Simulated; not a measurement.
Reactions of C₂H₇ClGeSe, SMILES `[CH3][Ge]([CH3])([Cl])[SeH]`.

Isolated molecules relaxed with PBE0-D4/def2-TZVP; ΔE leaves out vibrations. CCSD(T)/CBS adds triple-zeta CCSD(T) − MP2 to the extrapolated MP2 energy (def2 sets, frozen cores). This one scheme is used for every species, atoms too. Open shells (•) are unrestricted, without spin–orbit coupling. Spin–orbit coupling would lower the free atoms: a little for C, Cl; clearly for Ge, Se. Bonds to Ge, Se are less sure, by a few kJ/mol each and by 10 to 20 or more in all where they break to atoms, as the def2 sets lack core-valence functions. Scalar relativity is left out up to krypton. One conformer a species, not always the lowest.

```
                                                                                             reaction  CCSD/CBS(def2) (kcal/mol)  CCSD(T)/CBS(def2) (kcal/mol)
                  `[CH3][Ge]([CH3])([Cl])[SeH]` + `CC(C)N` → `CC(C)[NH][Ge]([CH3])([CH3])[Cl]` + H₂Se                       10.2                           9.8
      `[CH3][Ge]([CH3])([Cl])[SeH]` + `[SiH3]O[SiH2]S` → `[CH3][GeH]([Cl])[SeH]` + `C[SiH](S)O[SiH3]`                       -1.8                          -1.7
       `[CH3][Ge]([CH3])([Cl])[SeH]` + `C[Si](C)(C)O` → `C[Si](C)(C)[O][Ge]([CH3])([CH3])[Cl]` + H₂Se                        0.5                           0.5
                                        `[CH3][Ge]([CH3])([Cl])[SeH]` → 2 C• + Cl• + Ge• + 7 H• + Se•                      971.0                         984.9
                         `[CH3][Ge]([CH3])([Cl])[SeH]` + CH₃NH₂ → `NC[SeH]` + `[CH3][GeH]([CH3])[Cl]`                       27.2                          27.3
              `[CH3][Ge]([CH3])([Cl])[SeH]` + `CC(F)S` → `FC(S)[SeH]` + `[CH3][Ge]([CH3])([CH3])[Cl]`                       24.2                          23.7
                          `[CH3][Ge]([CH3])([Cl])[SeH]` → `[CH2]` (triplet) + `[CH3][GeH]([Cl])[SeH]`                      112.0                         114.9
                 `[CH3][Ge]([CH3])([Cl])[SeH]` + `CC(=N)BO` → `C/N=C(\C)BO` + `[CH3][GeH]([Cl])[SeH]`                       16.5                          16.4
`[CH3][Ge]([CH3])([Cl])[SeH]` + `CC(=O)O[SiH3]` → `O=C([SeH])O[SiH3]` + `[CH3][Ge]([CH3])([CH3])[Cl]`                       21.0                          20.2
                           `[CH3][Ge]([CH3])([Cl])[SeH]` + CH₄ → `[CH3][Ge]([CH3])([CH3])[Cl]` + H₂Se                       18.2                          18.5
```

Largest T1 diagnostic: 0.014, for `CC(=O)O[SiH3]`.

Wall times of runs on species here (3 to 24 atoms): PBE0-D4/def2-TZVP relaxation (21 runs), 0.85 s to 6.5 min each on 2 to 6 threads, plus one NVIDIA H100 GPU for 5 of the runs; PBE0-D4/def2-TZVP vibrational analysis (15 runs), 1.7 s to 4.3 min each on 2 to 4 threads, plus one NVIDIA H100 GPU for 2 of the runs. They ran on various AMD EPYC, Arm Neoverse and Intel Xeon processors (where recorded). Some hosts and some GPUs were shared, and the program was a development build.
